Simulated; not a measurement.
Results of a calculation; reference values are marked as such.
Species: Li III. Configuration: 2p1 (not the ground configuration).

Code: a radial shooting solver on a logarithmic mesh with Libxc functionals. Model: scalar-relativistic Kohn-Sham, PBE, spin-polarised, spherical densities, finite nucleus; open shells are filled with parallel spins first; Fermi nuclear charge, rms radius 2.444 fm.

Energy parts (eV):
part                   energy
total                 -30.615
kinetic                30.445
electron-nucleus      -61.056
Hartree                 7.406
exchange-correlation   -7.409

Orbitals (lengths in bohr, moments of r in powers of bohr; <r^-3> diverges for s and p1/2):
| orbital | occ. | eigenvalue (eV) | <r^2> | <r^-3> |
|---|---|---|---|---|
| 1s up | 0 | -112.8159 | 0.3528 | - |
| 2p up | 1 | -25.3280 | 3.351 | 1.100 |

The highest occupied level is 2p up at -25.328 eV. The configuration is held as typed, so some empty levels lie below it. Spin moment in Bohr magnetons: 1. The density falls to 0.001 e/bohr^3 at r = 2.95 bohr.

The run behind this took 0.03 s of wall time on one thread of Arm Neoverse V2. The host was shared, so the time is rough.
